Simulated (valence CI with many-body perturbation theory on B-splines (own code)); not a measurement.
Cm⁸²⁺: electric-dipole lines

Method: valence CI with perturbative core correlation (CI+MBPT): four valence electrons over a frozen Dirac-Fock core [Ne], a basis of 11 s, 11 p, 9 d, 7 f, 5 g, 2 h, 1 i functions for each j, with the one-electron correlation potential Σ1 (screened to all orders), the two-electron term Σ2, the three-electron term Σ3, Breit, model QED; selected single and double excitations, second order for the rest (own B-spline code, finite nucleus).

The last digits are not significant, and no measured levels were compared; by estimate large intervals hold to a few tenths of a per cent, small ones and those within an open d or f shell to about a per cent.

Lines 201 to 250 of 279 in falling wavelength, among levels below 3595.0 eV, chosen from the strongest by gf and those to the six lowest levels. Wavelengths and rates use the calculated energies. Electric multipoles are in the length gauge, E1 and E2 with the static RPA response of the core. Weak lines are less certain than strong ones. Lines between different terms over intervals too small for the method are left out, as are lines whose strength nearly cancels. The highest levels of a list are the least certain.

Levels are named by their leading jj configuration (3d3/2^4 stands for four electrons in 3d with j = 3/2), which in mixed levels can hold well under half, so a name can repeat and another be missing. Letters in brackets count levels of one name in rising energy.

```tsv
λ vac (nm)	Upper	Lower	A (s⁻¹)	S (a.u.)
0.7485	(3s^2 3d3/2^2) J=0 [a]	(3s 3p1/2^2 3p3/2) J=1	3.55e+13	7.35e-03
0.7484	(3s^2 3d3/2 3d5/2) J=2	(3s^2 3p1/2 3d5/2) J=2	3.64e+13	3.77e-02
0.7478	(3s^2 3p3/2 3d3/2) J=1	(3s^2 3p1/2 3p3/2) J=1	4.68e+13	2.90e-02
0.7477	(3s^2 3p3/2 3d3/2) J=0	(3s^2 3p1/2 3p3/2) J=1	3.88e+13	8.00e-03
0.7468	(3s^2 3p3/2 3d3/2) J=2	(3s^2 3p1/2 3p3/2) J=1	1.56e+13	1.60e-02
0.7462	(3s^2 3p1/2 3d3/2) J=1	(3s^2 3p1/2^2) J=0	5.56e+13	3.42e-02
0.7457	(3s^2 3d3/2 3d5/2) J=1	(3s^2 3p1/2 3d5/2) J=2	4.55e+13	2.79e-02
0.7455	(3s 3p1/2 3d3/2^2) J=1 [b]	(3s 3p1/2^2 3d3/2) J=1	3.10e+13	1.90e-02
0.7436	(3s 3p1/2 3d3/2^2) J=2 [c]	(3s 3p1/2^2 3d3/2) J=1	9.55e+12	9.69e-03
0.7389	(3s 3p1/2 3p3/2 3d3/2) J=2 [d]	(3s 3p1/2^2 3p3/2) J=2	1.09e+13	1.09e-02
0.7365	(3s 3p1/2 3p3/2 3d3/2) J=1 [d]	(3s 3p1/2^2 3p3/2) J=2	3.30e+11	1.95e-04
0.7330	(3s^2 3d3/2^2) J=2	(3s^2 3p1/2 3d3/2) J=2	2.27e+13	2.21e-02
0.7284	(3s^2 3d3/2^2) J=2	(3s 3p1/2^2 3p3/2) J=1	3.93e+09	3.75e-06
0.7151	(3s^2 3d3/2^2) J=2	(3s 3p1/2^2 3p3/2) J=2	5.23e+11	4.72e-04
0.7138	(3s^2 3d3/2^2) J=0 [b]	(3s 3p1/2^2 3p3/2) J=1	5.29e+11	9.50e-05
0.6812	(3s 3p1/2 3p3/2 3d5/2) J=2 [a]	(3s^2 3p1/2 3d3/2) J=2	9.90e+09	7.72e-06
0.6773	(3s 3p1/2 3p3/2 3d5/2) J=2 [a]	(3s 3p1/2^2 3p3/2) J=1	5.67e+10	4.35e-05
0.6765	(3s 3p1/2 3p3/2 3d5/2) J=3 [a]	(3s^2 3p1/2 3d3/2) J=2	2.46e+09	2.63e-06
0.6711	(3s 3p1/2 3p3/2 3d5/2) J=3 [b]	(3s^2 3p1/2 3d3/2) J=2	1.80e+09	1.88e-06
0.6699	(3s 3p1/2 3p3/2 3d5/2) J=1 [a]	(3s^2 3p1/2 3d3/2) J=2	7.11e+10	3.17e-05
0.6671	(3s 3p1/2 3p3/2 3d5/2) J=2 [b]	(3s^2 3p1/2 3d3/2) J=2	3.39e+11	2.48e-04
0.6661	(3s 3p1/2 3p3/2 3d5/2) J=1 [a]	(3s 3p1/2^2 3p3/2) J=1	3.88e+11	1.70e-04
0.6657	(3s 3p1/2 3p3/2 3d5/2) J=2 [a]	(3s 3p1/2^2 3p3/2) J=2	2.83e+11	2.06e-04
0.6641	(3s 3p1/2 3p3/2 3d5/2) J=3 [c]	(3s^2 3p1/2 3d3/2) J=2	1.39e+10	1.40e-05
0.6633	(3s 3p1/2 3p3/2 3d5/2) J=2 [b]	(3s 3p1/2^2 3p3/2) J=1	1.99e+11	1.43e-04
0.6616	(3s 3p1/2 3p3/2 3d5/2) J=1 [b]	(3s^2 3p1/2 3d3/2) J=2	5.53e+08	2.37e-07
0.6613	(3s 3p1/2 3p3/2 3d5/2) J=3 [a]	(3s 3p1/2^2 3p3/2) J=2	1.44e+11	1.44e-04
0.6585	(3s^2 3p3/2 3d5/2) J=2	(3s^2 3p1/2 3p3/2) J=2	1.25e+11	8.83e-05
0.6579	(3s 3p1/2 3p3/2 3d5/2) J=1 [b]	(3s 3p1/2^2 3p3/2) J=1	8.23e+10	3.47e-05
0.6561	(3s 3p1/2 3p3/2 3d5/2) J=3 [b]	(3s 3p1/2^2 3p3/2) J=2	9.59e+09	9.36e-06
0.6556	(3s 3p1/2 3p3/2 3d5/2) J=2 [c]	(3s^2 3p1/2 3d3/2) J=2	1.10e+10	7.67e-06
0.6553	(3s 3p1/2 3p3/2 3d5/2) J=1 [c]	(3s^2 3p1/2 3d3/2) J=2	1.49e+10	6.19e-06
0.6552	(3s 3p1/2 3p3/2 3d5/2) J=3 [d]	(3s^2 3p1/2 3d3/2) J=2	4.60e+07	4.47e-08
0.6550	(3s 3p1/2 3p3/2 3d5/2) J=1 [a]	(3s 3p1/2^2 3p3/2) J=2	8.46e+09	3.52e-06
0.6544	(3s^2 3p3/2 3d5/2) J=2	(3s^2 3p1/2 3p3/2) J=1	2.44e+09	1.69e-06
0.6523	(3s 3p1/2 3p3/2 3d5/2) J=2 [b]	(3s 3p1/2^2 3p3/2) J=2	3.34e+11	2.28e-04
0.6519	(3s 3p1/2 3p3/2 3d5/2) J=2 [c]	(3s 3p1/2^2 3p3/2) J=1	1.19e+11	8.17e-05
0.6517	(3s 3p1/2 3p3/2 3d5/2) J=1 [c]	(3s 3p1/2^2 3p3/2) J=1	2.28e+10	9.36e-06
0.6505	(3s 3p1/2 3p3/2 3d5/2) J=0	(3s 3p1/2^2 3p3/2) J=1	1.36e+12	1.85e-04
0.6501	(3s 3p1/2 3p3/2 3d5/2) J=2 [d]	(3s^2 3p1/2 3d3/2) J=2	4.66e+09	3.16e-06
0.6494	(3s 3p1/2 3p3/2 3d5/2) J=3 [c]	(3s 3p1/2^2 3p3/2) J=2	4.40e+11	4.17e-04
0.6493	(3s^2 3p3/2 3d5/2) J=3	(3s^2 3p1/2 3p3/2) J=2	1.71e+09	1.62e-06
0.6470	(3s 3p1/2 3p3/2 3d5/2) J=1 [b]	(3s 3p1/2^2 3p3/2) J=2	1.96e+11	7.85e-05
0.6465	(3s 3p1/2 3p3/2 3d5/2) J=2 [d]	(3s 3p1/2^2 3p3/2) J=1	1.08e+11	7.19e-05
0.6440	(3s^2 3p3/2 3d5/2) J=1	(3s^2 3p1/2 3p3/2) J=2	1.88e+11	7.45e-05
0.6413	(3s 3p1/2 3p3/2 3d5/2) J=2 [c]	(3s 3p1/2^2 3p3/2) J=2	4.20e+10	2.73e-05
0.6410	(3s 3p1/2 3p3/2 3d5/2) J=1 [c]	(3s 3p1/2^2 3p3/2) J=2	1.56e+10	6.09e-06
0.6409	(3s 3p1/2 3p3/2 3d5/2) J=3 [d]	(3s 3p1/2^2 3p3/2) J=2	4.63e+08	4.21e-07
0.6400	(3s^2 3p3/2 3d5/2) J=1	(3s^2 3p1/2 3p3/2) J=1	1.17e+10	4.54e-06
0.6385	(3s^2 3d3/2 3d5/2) J=3	(3s^2 3p1/2 3d3/2) J=2	5.29e+07	4.76e-08
```

The run behind this took 3.8 min of wall time on one thread of Arm Neoverse V1. The host was shared, so the time is rough.
